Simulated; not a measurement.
Q: Successive ionisation energies (eV) of one element, from differences of total energies of ions in their ground configurations, starting at charge 0: 10.255, 18.060, 28.663, 38.053, 47.764, 75.391, 88.612, 133.02, 152.60, 172.71, 193.29, 214.27, 241.26, 263.72, 286.57, 309.79, 333.31, 449.84, 476.63, 503.42, 536.28, 564.15. Calculated with a radial shooting solver on a logarithmic mesh with Libxc functionals: scalar-relativistic Kohn-Sham, LDA (Slater exchange, VWN5 correlation), spin-polarised, spherical densities, finite nucleus; open shells are filled with parallel spins first (spin-orbit coupling, left out, can overturn this in heavy ions); Fermi nuclear charge, rms radius 5.5391 fm. Which element is it?

A: Astatine (Z = 85). The first species listed is At in [Hg] 6p5, the last At21+ in [Kr] 4d10 4f14 5s2 5p2.

Run times: 23 timed runs behind this needed 0.26 to 0.31 s of wall time each (median 0.28 s), on one thread (processor not recorded).
